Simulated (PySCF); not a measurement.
BaF, doublet, geometry from GFN2-xTB (such geometries of metal compounds can be far from the true shape) (the spin is typed, not shown lowest) (core potentials on Ba); PySCF with BLYP/def2-SVP, TDA.

A correct input:

Here is a job for PySCF.
```python
from pyscf import gto, scf, dft, tdscf

mol = gto.M(
    atom='''
Ba   -0.00000000   -0.00000000   -0.27401277
F     0.00000000    0.00000000    1.70496836
''',
    basis='def2-svp',
    ecp={'Ba': 'def2-svp'},
    spin=1,
    verbose=4,
)

mf = dft.UKS(mol)
mf.xc = 'blyp'
mf.kernel()
td = mf.TDA()
td.nstates = 5
td.kernel()
td.analyze(verbose=3)
```

It converges to -125.22500 Eh.

Edit:
```diff
 td.nstates = 5
+td.max_cycle = 1
 td.kernel()
```

Question: What happens when this is run?

Answer: td.max_cycle is too small. The run doesn't converge: `TD-SCF states [0, 1, 2, 3, 4] not converged.`.

Edit:
```diff
 mf.kernel()
-td = mf.TDA()
+td = mf.TDDFT_TDA()
 td.nstates = 5
```

Question: What does the program do after this edit?

Answer: The class name is misspelt. The run stops with an error: `AttributeError: 'UKS' object has no attribute 'TDDFT_TDA'`.

Edit:
```diff
 td.nstates = 5
+td.analyze()
 td.kernel()
```

Question: What happens when this is run?

Answer: td.analyze() was called ahead of td.kernel(). The run stops with an error: `TypeError: unsupported operand type(s) for *: 'NoneType' and 'float'`.

Edit:
```diff
 mf.xc = 'blyp'
+mf.max_cycle = 2
 mf.kernel()
```

Question: What happens when this is run?

Answer: The response ran on an unconverged SCF. The run doesn't converge: `WARN: Ground state SCF is not converged`.
